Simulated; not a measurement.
The input (input.yaml):

```yaml
crystal:
  periodic: [false, false, false]
  atoms:
    - { symbol: Al, position_ang: [-0.9796, -0.8174, 0.5808] }
    - { symbol: O, position_ang: [1.1747, -0.512, 0.7281] }
    - { symbol: C, position_ang: [-1.2198, -0.8086, -1.3824] }
    - { symbol: Cl, position_ang: [-1.5679, -1.7712, 2.2567] }
    - { symbol: Al, position_ang: [1.4879, 1.6316, 0.5063] }
    - { symbol: Cl, position_ang: [-1.0252, 1.7183, 1.1693] }
    - { symbol: H, position_ang: [1.5513, 1.9787, -0.986] }
    - { symbol: H, position_ang: [2.4793, 2.1096, 1.5698] }
    - { symbol: H, position_ang: [1.83, -1.1805, 0.9063] }
    - { symbol: H, position_ang: [-0.6904, -1.6242, -1.8791] }
    - { symbol: H, position_ang: [-0.7846, 0.126, -1.7484] }
    - { symbol: H, position_ang: [-2.2559, -0.8502, -1.7214] }
magnetization:
  spin_polarized: true
basis:
  gaussian: { orbitals: STO-3G }
hamiltonian:
  xc: pbe0
md:
  timestep: 0.5
  n_steps: 150
  ensemble: nve
  temperature: 300.0
  initial_velocities: maxwell_boltzmann
  seed: 960692
```

Command:

```bash
$ dft run input.yaml --threads 1 --pin off --max-ram 2048MiB --backend cpu --events-out ev --progress --plain --runs-dir out
```

Hardware: 1 thread of Arm Neoverse V1, with other jobs on the host.

**Question.** Roughly how long does this run take, and how much memory?

**Answer.** 15 min, with a peak of 0.21 GiB, for 151 ionic steps.
